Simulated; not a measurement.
`FB(Cl)CCl` + H₂Se → `FB(Cl)[SeH]` + `CCl` at 600 K and 1 bar (ligand exchange at a B–C bond).

Calculated with an electronic-structure code (gas phase, PBE0-D4/def2-TZVP geometries, no zero-point term in ΔE). CCSD(T)/CBS is the MP2 limit (def2-TZVPP, def2-QZVPP) plus CCSD(T) − MP2 in def2-TZVPP, frozen cores. This one scheme is used for every species. For Se outer-core shells are correlated without core-valence functions, which leaves a few kJ/mol of doubt a bond. Scalar relativity is left out up to krypton. One conformer a species, not always the lowest.

```json
{"species": "`FB(Cl)CCl`", "CCSD(T)/CBS energy (Eh)": "-1083.50421", "H − E (kJ/mol)": "144.2", "S (J/(mol·K))": "402.3"}
{"species": "H₂Se", "CCSD(T)/CBS energy (Eh)": "-2401.89790", "H − E (kJ/mol)": "57.0", "S (J/(mol·K))": "244.8"}
{"species": "`FB(Cl)[SeH]`", "CCSD(T)/CBS energy (Eh)": "-2985.79275", "H − E (kJ/mol)": "83.2", "S (J/(mol·K))": "369.1"}
{"species": "`CCl`", "CCSD(T)/CBS energy (Eh)": "-499.63220", "H − E (kJ/mol)": "125.0", "S (J/(mol·K))": "268.9"}
```

H − E and S are ideal-gas, rigid-rotor, harmonic terms from PBE0-D4/def2-TZVP, for one conformer and one mirror image of each species. 1 Eh = 2625.50 kJ/mol, R = 8.31446 J/(mol·K).

Q: By hand: ΔE, ΔH, ΔS and ΔG.

A: ΔE = (-2985.79275) + (-499.63220) − (-1083.50421) − (-2401.89790) = -0.02284 Eh = -60.0 kJ/mol. Δ(H − E) = 83.2 + 125.0 − 144.2 − 57.0 = 7.0, so ΔH = -53.0 kJ/mol. ΔS = 369.1 + 268.9 − 402.3 − 244.8 = -9.1 J/(mol·K). ΔG = -53.0 − 600 × (-9.1)/1000 = -47.5 kJ/mol.

Q: By hand: the equilibrium constant, and the temperature at which ΔG would vanish if ΔH and ΔS stayed fixed.

A: log₁₀ K = −ΔG/(RT ln 10) = 4.1. ΔG = 0 at ΔH/ΔS = 5824 K, far beyond where these terms or the molecules hold.

The number of gas molecules stays the same, so ΔS is small and ΔH decides. A doubt of 5 kJ/mol in ΔE shifts log₁₀ K by 0.4 here. Other conformers and mirror images would add mixing entropy, several J/(mol·K) or more a flexible species. Modes under 60 cm⁻¹, often nearly free rotors, make the harmonic entropy too high. These are equilibria of isolated gas molecules and say nothing of rates. Largest T1 diagnostic: 0.011 (customary marks: 0.02 for closed shells, 0.045 for open ones).

Wall-clock times of runs on species here (3 to 7 atoms): PBE0-D4/def2-TZVPP single point (4 runs), 0.56 to 8.1 s each on 2 threads; CCSD(T)/def2-TZVPP single point (4 runs), 1.4 s to 2.1 min each on 2 threads, plus one NVIDIA H100 GPU for one of the runs; CCSD(T)/def2-QZVPP single point (3 runs), 7.5 to 28 s each on 2 threads, plus one NVIDIA H100 GPU for one of the runs; PBE0-D4/def2-TZVP relaxation (4 runs), 3.7 to 40 s each on 2 threads; MP2/def2-QZVPP single point, 22 s on 2 threads; PBE0-D4/def2-TZVP vibrational analysis (4 runs), 4.5 s to 2.5 min each on 2 threads. They ran on AMD EPYC 7R13 or Arm Neoverse V1 (where recorded). Some hosts and some GPUs were shared with other jobs. The program was a development build.
